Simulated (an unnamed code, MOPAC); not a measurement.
Species: ZnBr (charge +1, singlet). SMILES: [Zn+][Br]
Geometry from a B3LYP-D3(BJ)/def2-TZVP (unnamed code) optimisation:
```xyz
2

Zn     0.0000     0.0000    -1.1921
Br     0.0000     0.0000     1.0218
```
Charge +1, spin multiplicity 1.

Unscaled harmonic wavenumbers (cm⁻¹) in rising order, each level at its own minimum reached from this structure; the order of modes can differ between levels, and a negative number is imaginary. B3LYP-D3(BJ)/def2-TZVP (unnamed code): 322.

AM1 (MOPAC): 375. Zero-point energy 0.5 against 0.5 kcal/mol.

B3LYP/LANL2DZ (unnamed code): 281. Zero-point energy 0.4 against 0.5 kcal/mol.
